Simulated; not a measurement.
`C[SiH2][SiH](O)F` + `[CH3][GeH]([OH])[SeH]` → `C[O][GeH]([CH3])[SeH]` + `O[SiH](F)[SiH3]`  (substitution at a C–Si bond)

Program: an electronic-structure code. Geometries: PBE0-D4/def2-TZVP. ΔE: electronic, gas phase. CCSD(T)/CBS adds triple-zeta CCSD(T) − MP2 to the extrapolated MP2 energy (def2 sets, frozen cores). Functionals use def2-TZVPP. B3LYP here is the variant with VWN-RPA as its local correlation; programs differ in this. For Ge, Se outer-core shells are correlated without core-valence functions, which leaves a few kJ/mol of doubt a bond. Scalar relativity is left out up to krypton. One conformer a species, not always the lowest.

`C[SiH2][SiH](O)F`:

Z-matrix (Å, degrees):
```
C
Si 1 1.875
H 1 1.092 2 110.3
H 1 1.092 2 110.6 3 -119.7
H 1 1.092 2 110.8 3 120.2
Si 2 2.340 1 110.8 3 58.4
H 2 1.490 1 111.0 3 -61.5
H 2 1.490 1 111.0 3 179.0
F 6 1.607 2 109.5 1 65.6
O 6 1.640 2 106.5 1 -52.7
H 6 1.489 2 116.2 1 -176.0
H 10 0.959 6 118.8 2 -171.1
```

`[CH3][GeH]([OH])[SeH]`:

```xyz
10

C    -1.226   -0.755    0.226
Ge    0.519   -0.178   -0.376
O     1.523   -0.198    1.095
Se    0.516    1.986   -1.320
H    -1.919   -0.802   -0.613
H    -1.142   -1.741    0.685
H    -1.606   -0.052    0.967
H     1.149   -1.062   -1.472
H     2.366    0.242    0.967
H    -0.178    2.560   -0.158
```

`C[O][GeH]([CH3])[SeH]`:

Z-matrix (Å, degrees):
```
C
O 1 1.406
H 1 1.098 2 112.2
H 1 1.097 2 111.9 3 122.1
H 1 1.092 2 108.0 3 -118.9
Ge 2 1.779 1 119.6 3 -65.1
Se 6 2.363 2 110.3 1 -56.8
C 6 1.945 2 110.2 1 64.5
H 6 1.533 2 103.4 1 -171.9
H 7 1.468 6 92.6 2 95.1
H 8 1.091 6 110.3 2 -63.9
H 8 1.090 6 109.8 2 176.1
H 8 1.091 6 109.5 2 56.0
```

`O[SiH](F)[SiH3]`:

```xyz
9

O     1.654    0.603    0.749
Si    0.152   -0.032    0.880
F    -0.777    0.925    1.769
Si   -0.721   -0.166   -1.285
H     2.227    0.599    1.518
H     0.194   -1.323    1.620
H    -2.119   -0.670   -1.229
H     0.097   -1.110   -2.092
H    -0.708    1.173   -1.929
```

(1) Is it downhill or uphill in electronic energy at CCSD(T)/CBS, and by how much? (An estimate is asked.)

(2) What do these levels give: PBE-D4, r2SCAN-D4, PBE0-D4, ωB97M-V, PBE, PBE0, B3LYP, MP2/def2-TZVPP, CCSD(T)/def2-TZVPP, HF/def2-QZVPP, MP2/def2-QZVPP, MP2/CBS(def2)? (Best estimate.)

Largest T1 diagnostic among the species: 0.013.

Results:

(1) Computed: Uphill: ΔE = +23.4 kcal/mol.

(2) Computed: PBE-D4 22.9, r2SCAN-D4 23.6, PBE0-D4 23.4, ωB97M-V 23.3, PBE 23.2, PBE0 23.7, B3LYP 22.3, MP2/def2-TZVPP 24.1, CCSD(T)/def2-TZVPP 22.4, HF/def2-QZVPP 21.0, MP2/def2-QZVPP 24.7, MP2/CBS(def2) 25.1 kcal/mol.

In def2-TZVPP, CCSD(T) changes the Hartree–Fock value by +1.4 kcal/mol (the triples alone add −0.0 kcal/mol) and MP2 changes it by +3.1 kcal/mol.

Wall-clock times of runs on species here (9 to 13 atoms): PBE-D4/def2-TZVPP single point (4 runs), 2.5 to 12 s each on 2 to 4 threads, plus one NVIDIA H100 GPU for one of the runs; wB97M-V/def2-TZVPP single point (4 runs), 14 to 22 s each on 2 to 4 threads, plus one NVIDIA H100 GPU for one of the runs; MP2/def2-QZVPP single point (4 runs), 16 to 42 s each on 2 to 4 threads, plus one NVIDIA H100 GPU for one of the runs; PBE0-D4/def2-TZVP vibrational analysis (2 runs), 4.6 to 5 min each on 2 to 4 threads. They ran on various AMD EPYC and Arm Neoverse processors (where recorded). Some hosts and some GPUs were shared, so the times are rough. The program was a development build.
